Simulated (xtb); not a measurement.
CH₃BO, charge -1, doublet, geometry from GFN2-xTB (a state made from the parent by changing its charge; the spin is typed, not shown lowest); GFN0-xTB run with xtb.

Here is a job for xtb.
```
$ xtb mol.xyz --gfn 0 --chrg -1 --uhf 1 --json

# file mol.xyz
6

B     -1.23168269    -0.14355173    -0.44830487
H     -1.75682116    -0.54712582     0.58014082
H     -1.61456931     0.98335581    -0.71417730
H     -1.47745118    -0.89102625    -1.38148987
O      1.10898769     0.14207530     0.67742759
C      0.35589228     0.00599207    -0.27706167
```

It wrote (shortened):

```
   ID    Z sym.   atoms
    1    5 B      1
    2    1 H      2-4
    3    8 O      5
    4    6 C      6

           -------------------------------------------------
          |                Calculation Setup                |
           -------------------------------------------------

           -------------------------------------------------
          |                 G F N 0 - x T B                 |
           -------------------------------------------------

          ...................................................
          :                      SETUP                      :
          :.................................................:
          :  # basis functions                  18          :
          :  # atomic orbitals                  18          :
          :  # shells                           12          :
          :  # electrons                        17          :
          :  electronic temp.          300.0000000     K    :
          :  accuracy                    1.0000000          :
          :  -> integral cutoff          0.2500000E+02      :
          :  -> integral neglect         0.1000000E-07      :
          ...................................................

         :::::::::::::::::::::::::::::::::::::::::::::::::::::
         ::                     SUMMARY                     ::
         :::::::::::::::::::::::::::::::::::::::::::::::::::::
         :: total energy              -9.762649742217 Eh    ::
         :: gradient norm              0.055045212776 Eh/a0 ::
         :: HOMO-LUMO gap              0.796972136959 eV    ::
         ::.................................................::
         :: H0 energy                 -8.637455639969 Eh    ::
         :: repulsion energy           0.070408158786 Eh    ::
         :: electrostat energy        -1.170032994825 Eh    ::
         :: -> Gsolv                   0.000000000000 Eh    ::
         ::    -> Gsasa                0.000000000000 Eh    ::
         ::    -> Gshift               0.000000000000 Eh    ::
         :: dispersion energy         -0.001055536613 Eh    ::
         :: short-range corr.         -0.024513729596 Eh    ::
         :: add. restraining           0.000000000000 Eh    ::
         :: total charge              -1.000000000000 e     ::
         :::::::::::::::::::::::::::::::::::::::::::::::::::::

           -------------------------------------------------
          |                Property Printout                |
[...]
        12                         -0.0916041              -2.4927
        13                         -0.0895290              -2.4362
        14                          0.0678441               1.8461
        15                          0.1717093               4.6724
        16                          0.1805238               4.9123
        17                          0.2124871               5.7821
        18                          0.3458638               9.4114
      -------------------------------------------------------------
                  HL-Gap            0.0292882 Eh            0.7970 eV
             Fermi-level            0.0000000 Eh            0.0000 eV

     #   Z          covCN         q      C6AA      α(0)
     1   5 B        3.639    -0.229    41.611    10.361
     2   1 H        0.913    -0.022     3.470     2.914
     3   1 H        0.915    -0.040     3.868     3.076
     4   1 H        0.915    -0.060     4.341     3.259
     5   8 O        0.855    -0.712    28.949     7.220
     6   6 C        1.751     0.063    30.205     8.878

 Mol. C6AA /au·bohr⁶  :        536.354085
 Mol. C8AA /au·bohr⁸  :      13139.420576
 Mol. α(0) /au        :         35.706857

Wiberg/Mayer (AO) data.
largest (>0.10) Wiberg bond orders for each atom

 ---------------------------------------------------------------------------
     #   Z sym  total        # sym  WBO       # sym  WBO       # sym  WBO
 ---------------------------------------------------------------------------
     1   5 B    3.402 --     4 H    0.844     2 H    0.837     3 H    0.832
                             6 C    0.825
     2   1 H    0.855 --     1 B    0.837
     3   1 H    0.871 --     1 B    0.832
     4   1 H    0.864 --     1 B    0.844
     5   8 O    2.362 --     6 C    2.252
     6   6 C    3.118 --     5 O    2.252     1 B    0.825
 ---------------------------------------------------------------------------

Topologies differ in total number of bonds
Writing topology from bond orders to xtbtopo.mol

 dipole moment from electron density (au)
     X       Y       Z
   1.5388   0.1847   0.7700  total (Debye):    4.399

           -------------------------------------------------
          | TOTAL ENERGY               -9.762649742217 Eh   |
          | GRADIENT NORM               0.055045212776 Eh/α |
          | HOMO-LUMO GAP               0.796972136959 eV   |
           -------------------------------------------------

normal termination of xtb
```
